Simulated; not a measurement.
The numbers below are computed, except where a source is named.
Species: Ac I. Configuration: [Rn] 6d1 7s2.

Code: a radial shooting solver on a logarithmic mesh with Libxc functionals. Model: scalar-relativistic Kohn-Sham, LDA (Slater exchange, Perdew-Wang correlation), spin-polarised, spherical densities, finite nucleus; open shells are filled with parallel spins first (spin-orbit coupling, left out, can overturn this in heavy ions); Fermi nuclear charge, rms radius 5.6697 fm; hard spherical wall at 3.5 bohr.

Energy parts (Ry):
total: -51350.9815
kinetic: 59557.6109
electron-nucleus: -129439.3211
Hartree: 19396.4536
exchange-correlation: -865.7249

Orbitals (lengths in bohr, moments of r in powers of bohr; r(max) is where P^2 peaks):
orbital	occ.	eigenvalue (Ry)	<r^4>	<r^2>	<r>	r(max)
1s up	1	-7856.111	2.339e-07	0.0002876	0.01434	0.008625
1s down	1	-7856.111	2.339e-07	0.0002876	0.01434	0.008625
2s up	1	-1449.325	0.00003254	0.004316	0.06025	0.05084
2s down	1	-1449.323	0.00003254	0.004316	0.06025	0.05084
2p up	3	-1218.136	0.00002867	0.003793	0.05564	0.04304
2p down	3	-1218.134	0.00002867	0.003793	0.05564	0.04304
3s up	1	-360.2630	0.001152	0.02765	0.1554	0.1437
3s down	1	-360.2617	0.001152	0.02765	0.1554	0.1437
3p up	3	-295.4860	0.001341	0.02928	0.1588	0.1455
3p down	3	-295.4846	0.001341	0.02928	0.1588	0.1455
3d up	5	-236.1053	0.001032	0.02432	0.1443	0.1187
3d down	5	-236.1034	0.001032	0.02432	0.1443	0.1187
4s up	1	-88.30977	0.02383	0.1289	0.3381	0.3206
4s down	1	-88.30749	0.02383	0.1289	0.3381	0.3206
4p up	3	-67.10900	0.03266	0.1495	0.3628	0.3411
4p down	3	-67.10671	0.03266	0.1495	0.3628	0.3411
4d up	5	-44.72378	0.04174	0.1642	0.3777	0.3447
4d down	5	-44.72113	0.04173	0.1642	0.3776	0.3447
4f up	7	-20.62153	0.05211	0.1691	0.3790	0.3017
4f down	7	-20.61871	0.05210	0.1691	0.3790	0.3017
5s up	1	-17.85014	0.4608	0.5716	0.7150	0.6741
5s down	1	-17.84290	0.4608	0.5716	0.7150	0.6741
5p up	3	-11.44704	0.7716	0.7315	0.8070	0.7491
5p down	3	-11.43989	0.7713	0.7314	0.8070	0.7492
5d up	5	-4.51556	1.786	1.074	0.9708	0.8603
5d down	5	-4.50757	1.778	1.073	0.9702	0.8603
6s up	1	-1.83824	11.31	2.881	1.613	1.484
6s down	1	-1.81137	11.21	2.867	1.609	1.481
6p up	3	-0.35122	18.68	3.802	1.865	1.779
6p down	3	-0.31434	18.58	3.789	1.862	1.773
6d up	1	1.38972	29.10	4.873	2.122	2.212
6d down	0	1.43306	29.08	4.870	2.121	2.210
7s up	1	2.29349	37.35	5.389	2.197	2.597
7s down	1	2.32788	37.44	5.400	2.200	2.597
7p up	0	3.62049	37.38	5.255	2.148	2.719
7p down	0	3.65032	37.48	5.265	2.150	2.719
7d up	0	5.73675	35.82	5.005	2.075	2.840
7d down	0	5.76534	35.84	5.007	2.075	2.840

The highest occupied level is 7s down at 31.672 eV. The configuration is held as typed, so some empty levels lie below it. Summed over all electrons, <r^2> = 66.12 bohr^2, which gives a Langevin (diamagnetic) susceptibility term of -52.4 x 10^-6 cm^3/mol. The pressure on the wall is 803 GPa. The electron density at the nucleus is 5.288e+06 e/bohr^3 (large components only).

The calculation behind this took 0.36 s of wall time on one thread (processor not recorded).
